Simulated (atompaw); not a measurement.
# How hard is this C (Z = 6) PAW (atompaw) potential?

carbon (C), PAW, made with atompaw 4.2.0.5 (PBE, non-relativistic). Core [He], reference 2s1 2p3. Waves: 2s (bound): rc 1.45 bohr; 2s channel at 2.7 Ry: rc 1.45 bohr; 2p (bound): rc 1.45 bohr; 2p channel at 0.1 Ry: rc 1.40 bohr. Local part: ultrasoft scheme with l = 2 at 0 Ry, radius 1.45 bohr. Core correction: smooth core density matched at 1.20 bohr. Augmentation charge: sinc compensation charge, radius 1.10 bohr; PAW radius 1.45 bohr; waves and projectors: custom polynom2 7 10 vanderbiltortho.

The pseudo-atom Hamiltonian at the reference potential is diagonalised in spherical Bessel functions j_l(qr) that vanish at 20 bohr, with q² up to the cutoff. All-electron valence levels (Ry): 2s -1.0427, 2p -0.4199.

How do the lowest levels (Ry) of each channel move with the cutoff, and are there ghosts?

```json
{"cutoff (Ry)": "8", "s #1": "-1.0411", "p #1": "-0.2995", "d #1": "0.0719", "f #1": "0.1167", "f #2": "0.2509", "Σ f·Δε (mRy)": "362.8"}
{"cutoff (Ry)": "10", "s #1": "-1.0424", "p #1": "-0.3475", "d #1": "0.0719", "f #1": "0.1167", "f #2": "0.2509", "Σ f·Δε (mRy)": "217.6"}
{"cutoff (Ry)": "12", "s #1": "-1.0426", "p #1": "-0.3812", "d #1": "0.0719", "f #1": "0.1167", "f #2": "0.2509", "Σ f·Δε (mRy)": "116.4"}
{"cutoff (Ry)": "15", "s #1": "-1.0426", "p #1": "-0.4081", "d #1": "0.0719", "f #1": "0.1167", "f #2": "0.2509", "Σ f·Δε (mRy)": "35.5"}
{"cutoff (Ry)": "18", "s #1": "-1.0427", "p #1": "-0.4156", "d #1": "0.0719", "f #1": "0.1167", "f #2": "0.2509", "Σ f·Δε (mRy)": "13.2"}
{"cutoff (Ry)": "21", "s #1": "-1.0427", "p #1": "-0.4186", "d #1": "0.0719", "f #1": "0.1167", "f #2": "0.2509", "Σ f·Δε (mRy)": "4.1"}
{"cutoff (Ry)": "25", "s #1": "-1.0427", "p #1": "-0.4197", "d #1": "0.0719", "f #1": "0.1167", "f #2": "0.2509", "Σ f·Δε (mRy)": "0.9"}
{"cutoff (Ry)": "30", "s #1": "-1.0427", "p #1": "-0.4197", "d #1": "0.0719", "f #1": "0.1167", "f #2": "0.2509", "Σ f·Δε (mRy)": "0.7"}
{"cutoff (Ry)": "35", "s #1": "-1.0427", "p #1": "-0.4198", "d #1": "0.0719", "f #1": "0.1167", "f #2": "0.2509", "Σ f·Δε (mRy)": "0.6"}
{"cutoff (Ry)": "400", "s #1": "-1.0427", "p #1": "-0.4199", "d #1": "0.0719", "f #1": "0.1167", "f #2": "0.2509", "Σ f·Δε (mRy)": "0.0"}
```

Result: no extra level below or beside the all-electron valence levels (s, p, d, f tested); 10 mRy is reached at 21 Ry and 1 mRy at 25 Ry.

The atompaw run behind this took 0.35 s of wall time on one thread (processor not recorded).
